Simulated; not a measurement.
`Sc1ccc(-c2ccc(-c3ccc(S)o3)o2)o1`: single points at one geometry.

```yaml
crystal:
  periodic: [false, false, false]
  atoms:
    - {symbol: S, position_ang: [6.207587, 0.123639, -0.142472]}
    - {symbol: C, position_ang: [4.555444, -0.245505, -0.584179]}
    - {symbol: C, position_ang: [4.027808, -0.814724, -1.729119]}
    - {symbol: C, position_ang: [2.608245, -0.728597, -1.610428]}
    - {symbol: C, position_ang: [2.359590, -0.121284, -0.387927]}
    - {symbol: C, position_ang: [1.155933, 0.214026, 0.316830]}
    - {symbol: C, position_ang: [0.924106, 0.800859, 1.553684]}
    - {symbol: C, position_ang: [-0.488420, 0.885161, 1.698958]}
    - {symbol: C, position_ang: [-1.033729, 0.344986, 0.541937]}
    - {symbol: C, position_ang: [-2.386086, 0.163385, 0.098791]}
    - {symbol: C, position_ang: [-2.945271, -0.385598, -1.046437]}
    - {symbol: C, position_ang: [-4.359537, -0.304384, -0.874926]}
    - {symbol: C, position_ang: [-4.575779, 0.296068, 0.352361]}
    - {symbol: S, position_ang: [-6.049637, 0.840954, 1.121356]}
    - {symbol: O, position_ang: [-3.371906, 0.594864, 0.944616]}
    - {symbol: O, position_ang: [-0.034548, -0.067617, -0.299712]}
    - {symbol: O, position_ang: [3.539906, 0.190526, 0.232085]}
    - {symbol: H, position_ang: [6.213094, -0.539789, 1.054438]}
    - {symbol: H, position_ang: [4.607511, -1.250857, -2.549256]}
    - {symbol: H, position_ang: [1.850578, -1.081181, -2.317247]}
    - {symbol: H, position_ang: [1.695152, 1.127866, 2.258260]}
    - {symbol: H, position_ang: [-1.056431, 1.292429, 2.541184]}
    - {symbol: H, position_ang: [-2.392194, -0.807047, -1.891662]}
    - {symbol: H, position_ang: [-5.139693, -0.652362, -1.559932]}
    - {symbol: H, position_ang: [-5.911734, 0.124172, 2.278787]}
basis:
  gaussian: {orbitals: def2-TZVP, fitting: {mean_field: def2-universal-jkfit}, initial_orbitals: start.molden}
hamiltonian: {xc: pbe, dispersion: d4}
scf: {omitted_lower_state_checks: [starts]}
output: {forces: true, orbitals: {seedname: orbitals}}
```

The file start.molden holds the orbitals of an earlier run on this structure, at another level or in another basis.

```sh
$ dft run in.yaml --threads 2 --pin off --events-out ev --progress --plain --max-ram 32768MiB --backend cuda --devices 0, --max-vram 18GiB
```

Shortened log:

```
Functional definition: PBE
1531 factors; integrals over basis functions are off by at most 8.7e-1 eV
mean field evaluation 1: about -40360.6761 eV, gradient 1.9e1 eV
mean field evaluation 2: about -40361.0193 eV, gradient 4.0e-1 eV
mean field evaluation 4: about -40361.0393 eV, gradient 2.4e-3 eV
mean field -40361.03925936 eV, -1483.2408350865 hartree, gradient 2.2e-5 eV, S^2 0.000000; 0 other end points of the search recorded, 0 dependent functions left out
reference -40361.03932803 eV, -1483.2408376100 hartree; 68, 68 occupied and 519, 519 virtual orbitals, 1531 factors
Total energy: -40361.94572725 eV, -1483.2741471671 hartree
Atom 0 at     6.207587     0.123639    -0.142472 Å, force    -0.259602    -0.145221     0.135906 eV/Å
Atom 1 at     4.555444    -0.245505    -0.584179 Å, force     0.137667    -0.166143    -0.366869 eV/Å
Atom 2 at     4.027808    -0.814724    -1.729119 Å, force     0.079292     0.055745     0.118232 eV/Å
Atom 3 at     2.608245    -0.728597    -1.610428 Å, force    -0.027224     0.047116     0.113742 eV/Å
Atom 4 at     2.359590    -0.121284    -0.387927 Å, force    -0.281590    -0.150646    -0.310409 eV/Å
Atom 5 at     1.155933     0.214026     0.316830 Å, force     0.258707     0.150471     0.323565 eV/Å
Atom 6 at     0.924106     0.800859     1.553684 Å, force     0.029554    -0.050851    -0.113871 eV/Å
Atom 7 at    -0.488420     0.885161     1.698958 Å, force    -0.057853    -0.045133    -0.105925 eV/Å
Atom 8 at    -1.033729     0.344986     0.541937 Å, force    -0.169960     0.174333     0.367579 eV/Å
Atom 9 at    -2.386086     0.163385     0.098791 Å, force     0.195829    -0.178154    -0.360353 eV/Å
Atom 10 at    -2.945271    -0.385598    -1.046437 Å, force     0.053177     0.044803     0.104690 eV/Å
Atom 11 at    -4.359537    -0.304384    -0.874926 Å, force    -0.047561     0.057957     0.134881 eV/Å
Atom 12 at    -4.575779     0.296068     0.352361 Å, force    -0.222740    -0.137565    -0.333658 eV/Å
Atom 13 at    -6.049637     0.840954     1.121356 Å, force     0.257520    -0.181121     0.070597 eV/Å
Atom 14 at    -3.371906     0.594864     0.944616 Å, force     0.015989     0.069494     0.116076 eV/Å
Atom 15 at    -0.034548    -0.067617    -0.299712 Å, force    -0.014936    -0.056366    -0.119986 eV/Å
Atom 16 at     3.539906     0.190526     0.232085 Å, force     0.013072     0.072017     0.114842 eV/Å
Atom 17 at     6.213094    -0.539789     1.054438 Å, force     0.016668     0.081911    -0.196915 eV/Å
Atom 18 at     4.607511    -1.250857    -2.549256 Å, force    -0.178333     0.136039     0.264705 eV/Å
Atom 19 at     1.850578    -1.081181    -2.317247 Å, force     0.236440     0.107512     0.215421 eV/Å
Atom 20 at     1.695152     1.127866     2.258260 Å, force    -0.242027    -0.095745    -0.215212 eV/Å
Atom 21 at    -1.056431     1.292429     2.541184 Å, force     0.179146    -0.121151    -0.258556 eV/Å
Atom 22 at    -2.392194    -0.807047    -1.891662 Å, force    -0.173278     0.129429     0.258083 eV/Å
Atom 23 at    -5.139693    -0.652362    -1.559932 Å, force     0.242755     0.109033     0.223756 eV/Å
Atom 24 at    -5.911734     0.124172     2.278787 Å, force    -0.040714     0.092232    -0.180320 eV/Å
Dipole moment:    -0.005057    -0.301125     0.056416 e Å
Checks for a lower state left out: starts
```

It took 11 s on 2 threads of AMD EPYC 7R13 on a shared host and a share (18 GiB) of an NVIDIA H100 80GB HBM3.

First input, but with `hamiltonian: {xc: {name: B2PLYP}}` and without the key `output` (abridged; 13 s):

```
Functional definition: B2PLYP
mean field -40343.93653972 eV, -1482.6123217324 hartree, gradient 3.1e-6 eV, S^2 0.000000
25 core orbitals not correlated: weight in the atoms' cores, before any rotation towards them, 1.000 or more for the frozen orbitals, at most 0.000 for the correlated occupied ones
second order -96.53891854 eV of doubles, -0.00000000 eV of singles
Total energy: -40370.00233534 eV, -1483.5702220535 hartree
Checks for a lower state left out: starts
```

First input, but with `gaussian: {orbitals: def2-SVP, initial_orbitals: start.molden}`, `hamiltonian: {xc: {name: LC-wPBE, parameters: {omega: 0.1/bohr}}}`, `output: {orbitals: {seedname: orbitals}}` (abridged; 11 s):

```
Functional definition: LC-wPBE
mean field -40338.18396498 eV, -1482.4009185099 hartree, gradient 2.2e-5 eV, S^2 0.000000
Total energy: -40338.18396518 eV, -1482.4009185172 hartree
Checks for a lower state left out: starts
```

First input, but with `gaussian: {orbitals: def2-SVP, initial_orbitals: start.molden}`, `hamiltonian: {xc: {name: LC-wPBE, parameters: {omega: 0.2/bohr}}}`, `output: {orbitals: {seedname: orbitals}}` (abridged; 9 s):

```
Functional definition: LC-wPBE
mean field -40340.73845401 eV, -1482.4947942503 hartree, gradient 2.1e-5 eV, S^2 0.000000
Total energy: -40340.73845406 eV, -1482.4947942519 hartree
Checks for a lower state left out: starts
```

As the first input, with `hamiltonian: {xc: hse06, dispersion: d4}` (abridged; 16 s):

```
Functional definition: HSE06
mean field -40361.80541615 eV, -1483.2689908294 hartree, gradient 2.6e-5 eV, S^2 0.000000
Total energy: -40362.52981225 eV, -1483.2956118950 hartree
Atom 0 force    -0.521570    -0.347938     0.337684 eV/Å
Atom 1 force    -0.441442    -0.154826    -0.446312 eV/Å
Atom 2 force     0.203134     0.255181     0.541044 eV/Å
Atom 3 force    -0.067012     0.241113     0.536552 eV/Å
Atom 4 force     0.342338    -0.235350    -0.484815 eV/Å
Atom 5 force    -0.350151     0.245239     0.503110 eV/Å
Atom 6 force     0.052288    -0.249268    -0.533577 eV/Å
Atom 7 force    -0.188342    -0.234017    -0.509997 eV/Å
Atom 8 force     0.469025     0.194291     0.418911 eV/Å
Atom 9 force    -0.456409    -0.186540    -0.403477 eV/Å
Atom 10 force     0.199617     0.224844     0.509404 eV/Å
Atom 11 force    -0.060002     0.260592     0.573666 eV/Å
Atom 12 force     0.326987    -0.191472    -0.528035 eV/Å
Atom 13 force     0.523895    -0.423826     0.211119 eV/Å
Atom 14 force    -0.092605    -0.323553    -0.651635 eV/Å
Atom 15 force     0.085772     0.309751     0.644128 eV/Å
Atom 16 force    -0.081278    -0.329404    -0.649743 eV/Å
Atom 17 force     0.007986     0.224185    -0.471723 eV/Å
Atom 18 force    -0.307320     0.244993     0.460143 eV/Å
Atom 19 force     0.409002     0.194797     0.389510 eV/Å
Atom 20 force    -0.417491    -0.175604    -0.387967 eV/Å
Atom 21 force     0.305192    -0.219123    -0.462263 eV/Å
Atom 22 force    -0.295908     0.231989     0.463513 eV/Å
Atom 23 force     0.420356     0.197921     0.388808 eV/Å
Atom 24 force    -0.066063     0.246026    -0.448049 eV/Å
Dipole moment:    -0.007862    -0.319599     0.049250 e Å
Checks for a lower state left out: starts
```

Geometry: PBE-D4/def2-SVP.

HSE06 is defined as in plane-wave codes, on full-range PBE exchange. Correlated methods freeze 25 core orbitals. Single mean-field runs in def2-TZVP are fitted with def2-universal-jkfit.
